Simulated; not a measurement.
Values are calculated unless marked as measured or tabulated.
La47+, configuration [Ne]. Level of theory: Dirac Kohn-Sham, LDA (Slater exchange, VWN5 correlation), spin-unpolarised, spherical densities, finite nucleus; Fermi nuclear charge, rms radius 4.855 fm (a radial shooting solver on a logarithmic mesh with Libxc functionals).

Normalised radial functions P(r) = r R(r) (large component), r in bohr:

```
   r/bohr * 2p1/2, o 2p3/2 (the largest magnitude, 3.23, reaches the edge; | marks zero, & curves that meet)
 0.002081 o*
 0.002521 |&
 0.003055 |o*
 0.003701 |o*
 0.004485 |o *
  0.00539 | o*
 0.006531 |  o *
 0.007914 |   o *
 0.009589 |     o *
  0.01162 |       o  *
  0.01408 |          o  *
  0.01706 |             o   *
   0.0205 |                  o  *
  0.02484 |                       o   *
   0.0301 |                             o   *
  0.03648 |                                    o   *
   0.0442 |                                           o  *
  0.05355 |                                                 o *
  0.06437 |                                                    o *
  0.07799 |                                                     &
   0.0945 |                                                 *o
   0.1145 |                                         * o
   0.1387 |                               * o
   0.1681 |                    * o
   0.2021 |           * o
   0.2448 |     *o
   0.2967 | *o
   0.3595 |&
```

2p1/2: eigenvalue -8987.5 eV, 0 radial nodes, <r> = 0.0880 bohr, 90 % of the charge inside 0.144 bohr. 2p3/2: eigenvalue -8556.8 eV, 0 radial nodes, <r> = 0.0938 bohr, 90 % of the charge inside 0.152 bohr.

Timing: the run behind this needed 0.05 s of wall time on one thread (processor not recorded).
